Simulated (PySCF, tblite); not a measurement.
Isomers of C4H14N2Si3, one GFN2-xTB conformer each. Single-point energies are computed at PBE0/pcSseg-1 (PySCF, gas phase, no added dispersion term), electronic only.

```csv
SMILES,GFN2-xTB relative energy (kcal/mol)
[SiH3][C@H](C1CC1)[SiH]1N[SiH2]N1,0.0
C[SiH2]N([SiH3])[SiH2]CCC#N,4.3
C#C[SiH2]C[Si@@H](NC)[SiH2]N,65.3
```

Conformers: `[SiH3:1][C@H:2]([CH:3]1[CH2:4][CH2:5]1)[SiH:6]1[NH:7][SiH2:8][NH:9]1` with Si1–C2–C3–C4 80°, Si1–C2–Si6–N7 64°; `[CH3:1][SiH2:2][N:3]([SiH3:4])[SiH2:5][CH2:6][CH2:7][C:8]#[N:9]` with C1–Si2–N3–Si4 -22°, Si2–N3–Si5–C6 -151°, N3–Si5–C6–C7 50°, Si5–C6–C7–C8 -178°; `[CH:1]#[C:2][SiH2:3][CH2:4][Si@@H:5]([NH:6][CH3:7])[SiH2:8][NH2:9]` with C2–Si3–C4–Si5 -172°, Si3–C4–Si5–N6 176°, C4–Si5–N6–C7 75°, C4–Si5–Si8–N9 82°, Si5–Si8–N9–H 174° and -49°.

Q: What does PBE0/pcSseg-1 give for the same structures?

A: 
```json
{"SMILES": "[SiH3][C@H](C1CC1)[SiH]1N[SiH2]N1", "PBE0/pcSseg-1 E (Eh)": "-1138.13469", "PBE0/pcSseg-1 (kcal/mol)": "0.0", "GFN2-xTB (kcal/mol)": "0.0", "point group": "C1"}
{"SMILES": "C[SiH2]N([SiH3])[SiH2]CCC#N", "PBE0/pcSseg-1 E (Eh)": "-1138.13035", "PBE0/pcSseg-1 (kcal/mol)": "2.7", "GFN2-xTB (kcal/mol)": "4.3", "point group": "C1"}
{"SMILES": "C#C[SiH2]C[Si@@H](NC)[SiH2]N", "PBE0/pcSseg-1 E (Eh)": "-1138.05923", "PBE0/pcSseg-1 (kcal/mol)": "47.4", "GFN2-xTB (kcal/mol)": "65.3", "point group": "C1"}
```

Both levels put the same isomer lowest; measured from each level's own lowest isomer, the values differ by up to 17.9 kcal/mol (C#C[SiH2]C[Si@@H](NC)[SiH2]N: 65.3 against 47.4). As drawn, the lowest has a three-membered ring and a four-membered ring, which the highest lacks; the highest has a C≡C bond and an Si–Si bond, which the lowest lacks.

Q: Which frontier levels, dipoles and rotational constants go with these structures?

A: 
```json
{"SMILES": "[SiH3][C@H](C1CC1)[SiH]1N[SiH2]N1", "HOMO (eV, PBE0/pcSseg-1)": "-6.86", "LUMO (eV)": "-0.11", "dipole (D)": "0.77", "A, B, C (MHz)": "1420, 729.0, 557.2"}
{"SMILES": "C[SiH2]N([SiH3])[SiH2]CCC#N", "HOMO (eV, PBE0/pcSseg-1)": "-7.67", "LUMO (eV)": "-0.12", "dipole (D)": "4.27", "A, B, C (MHz)": "1723, 460.9, 424.1"}
{"SMILES": "C#C[SiH2]C[Si@@H](NC)[SiH2]N", "HOMO (eV, PBE0/pcSseg-1)": "-6.52", "LUMO (eV)": "-0.43", "dipole (D)": "1.33", "A, B, C (MHz)": "1275, 495.7, 385.6"}
```

Q: What happens when harmonic zero-point energies from GFN2-xTB frequencies are added?

A: 
```json
{"SMILES": "[SiH3][C@H](C1CC1)[SiH]1N[SiH2]N1", "ZPE (kcal/mol)": "105.4", "electronic (kcal/mol)": "0.0", "with ZPE (kcal/mol)": "0.0"}
{"SMILES": "C[SiH2]N([SiH3])[SiH2]CCC#N", "ZPE (kcal/mol)": "102.7", "electronic (kcal/mol)": "2.7", "with ZPE (kcal/mol)": "0.0"}
{"SMILES": "C#C[SiH2]C[Si@@H](NC)[SiH2]N", "ZPE (kcal/mol)": "103.6", "electronic (kcal/mol)": "47.4", "with ZPE (kcal/mol)": "45.5"}
```

The zero-point energies span 2.7 kcal/mol. The order is unchanged.

Wall-clock times with 23 atoms in the input, where recorded: PBE0/pcSseg-1 NMR shielding in PySCF (3 runs), 75 s to 2.7 min each. They ran on one thread of Arm Neoverse V2 or Intel Xeon (where recorded). The times give a sense of scale. Some hosts were shared with other jobs, which can slow a run.
